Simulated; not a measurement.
hydrogen fluoride, charge +1, doublet, at a GFN2-xTB geometry (a state made from the parent by changing its charge; the spin is typed, not shown lowest); MP2/6-31G run with an electronic-structure code.

A correct input:

The program was given this input:
Input:
```yaml
crystal:
  periodic: [false, false, false]
  atoms:
    - {symbol: F, position_ang: [-0.00000000, -0.00000000, -0.10443316]}
    - {symbol: H, position_ang: [0.00000000, 0.00000000, 0.93989843]}
basis:
  gaussian:
    orbitals: 6-31G
total_charge: 1
magnetization: {spin_polarized: true, initial_magnetization: 1}
correlation: {method: mp2}
```

It converges to -99.55448 Eh.

Edit:
```diff
 correlation: {method: mp2}
+accuracy: tight
```

What does the program do after this edit?

accuracy has a value that isn't offered. The program stops before any SCF cycle: `Error: YAML parse error: error: line 12 column 1: unknown variant 'tight', expected one of low, medium, high`.

Edit:
```diff
 total_charge: 1
-magnetization: {spin_polarized: true, initial_magnetization: 1}
+magnetization: {spin_polarized: true, initial_magnetization: 3}
 correlation: {method: mp2}
```

Predict the outcome of the edited job.

3 unpaired electrons were typed, another state of the same parity. The run ends without an error, but with the wrong result: -99.09173 Eh against -99.55448 Eh for the correct input (290.4 kcal/mol). Signs: <S^2> 3.75 in place of 0.75.

Edit:
```diff
     orbitals: 6-31G
-total_charge: 1
+total_charge: 1.5
 magnetization: {spin_polarized: true, initial_magnetization: 1}
```

Predict the outcome of the edited job.

The charge isn't a whole number. The program stops before any SCF cycle: `Error: invalid value for 'total_charge': a molecule in open space takes a whole number`.
